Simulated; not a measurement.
Gas-phase electronic energies from the program, PBE0-D4/def2-TZVP geometries. CCSD(T)/CBS is the MP2 limit (def2-TZVPP, def2-QZVPP) plus CCSD(T) − MP2 in def2-TZVPP, frozen cores. DFT in def2-TZVPP. B3LYP here is the variant with VWN-RPA as its local correlation; programs differ in this. Each species was taken in one conformer, which may not be the lowest.

Reaction (isomerisation): `C[CH]([AlH2])BF` → `FBC[CH2][AlH2]`

`C[CH]([AlH2])BF`:

Cartesian coordinates in Å:
```
C -0.150 -1.394 0.482
C -0.380 -0.054 -0.217
Al 1.288 0.691 -0.986
B -1.001 1.095 0.566
F -0.970 1.096 1.904
H 0.295 -1.243 1.467
H 0.515 -2.061 -0.073
H -1.092 -1.927 0.634
H -0.912 -0.143 -1.181
H 1.240 1.950 -1.948
H 2.642 -0.082 -0.697
H -1.475 2.071 0.048
```

`FBC[CH2][AlH2]`:

```xyz
12

F    -0.524   -2.406    1.311
B    -1.124   -1.375    0.725
C    -0.407   -0.004    0.655
C     0.283   -0.191   -0.753
Al    1.204    1.520   -0.721
H    -2.169   -1.589    0.175
H    -1.097    0.845    0.642
H     0.331    0.134    1.454
H    -0.469   -0.308   -1.536
H     0.934   -1.068   -0.751
H     0.405    2.820   -1.161
H     2.633    1.623   -0.039
```

| level | ΔE (kcal/mol) |
| --- | --- |
| B2PLYP | 7.7 |
| r2SCAN | 7.4 |
| B3LYP | 7.8 |
| HF/def2-TZVPP | 8.1 |
| CCSD/def2-TZVPP | 7.7 |
| CCSD(T)/def2-TZVPP | 7.5 |
| MP2/def2-QZVPP | 7.4 |
| HF/CBS(def2) | 8.0 |

Q: What does CCSD(T)/CBS give? (An estimate is asked.)

A: the program gave: +7.6 kcal/mol. The listed levels differ from it by 0.1, -0.2, 0.2, 0.5, 0.1, -0.1, -0.2, 0.4 kcal/mol.

Largest T1 diagnostic among the species: 0.012.

CCSD(T)/CBS has its own doubt, a few kJ/mol and more with outer-core shells, so smaller differences from it don't rank the levels.

Wall times of runs on species here (12 atoms): PBE0-D4/def2-TZVPP single point (2 runs), 2.3 to 3.2 s each; MP2/def2-QZVPP single point (2 runs), 17 to 25 s each; PBE0-D4/def2-TZVP relaxation (2 runs), 33 to 57 s each; CCSD(T)/def2-TZVPP single point (2 runs), 93 s to 3 min each. They ran on 4 threads of AMD EPYC 7R13 or Arm Neoverse V1. The hosts were shared, and the program was a development build.
